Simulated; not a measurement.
Results of a calculation; reference values are marked as such.
Species: the flerovium ion Fl112+. Configuration: [He] (not the ground configuration). Level of theory: Dirac Kohn-Sham, PBE, spin-unpolarised, spherical densities, finite nucleus; Fermi nuclear charge, rms radius 6.1 fm (estimated from 0.836 A^(1/3) + 0.57 fm) (a radial shooting solver on a logarithmic mesh with Libxc functionals).

Radial electron density D(r) = 4 pi r^2 rho(r):

r (bohr),D(r) (e/bohr)
0.0004407,26.24
0.0004813,29.00
0.0005297,32.27
0.0005785,35.53
0.0006317,39.04
0.0006953,43.18
0.0007593,47.27
0.0008291,51.65
0.0009127,56.76
0.0009966,61.75
0.001088,67.04
0.001198,73.13
0.001308,79.00
0.00144,85.68
0.001572,92.03
0.001717,98.55
0.00189,105.8
0.002064,112.5
0.002254,119.2
0.002481,126.3
0.002709,132.6
0.002958,138.5
0.003256,144.4
0.003556,149.1
0.003883,153.0
0.004274,156.2
0.004668,157.8
0.005097,158.2
0.00561,157.0
0.006127,154.3
0.00669,150.1
0.007364,143.6
0.008042,136.1
0.008852,126.3
0.009666,116.0
0.01056,104.8
0.01162,91.80
0.01269,79.62
0.01385,67.53
0.01525,54.89
0.01665,44.15
0.01819,34.49
0.02002,25.40
0.02186,18.50
0.02387,12.97
0.02628,8.395
0.02869,5.370
0.03133,3.267
0.03449,1.784
0.03766,0.9621
0.04113,0.4857
0.04527,0.2123
0.04943,0.09149
0.05441,0.03309
0.05942,0.01180
0.06489,0.003790
0.07142,0.0009644
0.07799,0.0002415

D(r) has 1 maximum, at r = 0.00502 bohr.

Time and hardware: the calculation behind this took 0.01 s of wall time on one thread (processor not recorded).
